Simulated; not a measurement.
The numbers below are computed, except where a source is named.
Effect of the nuclear size on the dubnium ion Db2+, [Rn] 5f14 6d2 7s1. Code: a radial shooting solver on a logarithmic mesh with Libxc functionals. Model: Dirac Kohn-Sham, relativistic LDA (MacDonald-Vosko exchange, VWN5 correlation), spin-unpolarised, spherical densities, finite nucleus; open shells are shared between the two j in proportion to 2j + 1; Fermi nuclear charge, rms radius 5.96 fm. The rms radius is varied about that value; shifts are against it.

| rms radius (fm) | total energy shift (eV) | density at nucleus (e/bohr^3) | 1s1/2 shift (meV) | 2s1/2 shift (meV) | 6s1/2 shift (meV) | 6p1/2 shift (meV) | 7s1/2 shift (meV) | 6d5/2 shift (meV) | 7p1/2 (empty) shift (meV) |
|---|---|---|---|---|---|---|---|---|---|
| 5.0242 | -381 | 2.101e+07 | -139000 | -27200 | -109 | -7.84 | -13.9 | 3.61 | 0.169 |
| 5.6142 | -142 | 1.926e+07 | -52100 | -10200 | -40.8 | -2.94 | -5.19 | 1.35 | 0.062 |
| 5.9599 | 0 | 1.839e+07 | 0.000 | 0.000 | 0.000 | 0.000 | 0.000 | 0.000 | 0.000 |
| 6.3592 | 167 | 1.748e+07 | 61100 | 11900 | 47.8 | 3.47 | 6.07 | -1.58 | -0.070 |
| 7.0565 | 463 | 1.611e+07 | 170000 | 33100 | 133 | 9.68 | 16.9 | -4.39 | -0.188 |

Slopes of the eigenvalues against <r^2> in GHz/fm^2, as finite differences over the two radii next to the reference (eigenvalue slopes, not the field-shift constants of lines): 1s1/2 3070000, 2s1/2 599000, 6s1/2 2400, 6p1/2 174, 7s1/2 305, 6d5/2 -79.4, 7p1/2 (empty) -3.56.

Time and hardware: 5 timed runs behind this took 0.3 s of wall time each, on one thread of Arm Neoverse N1. The hosts were shared, so the times are rough.
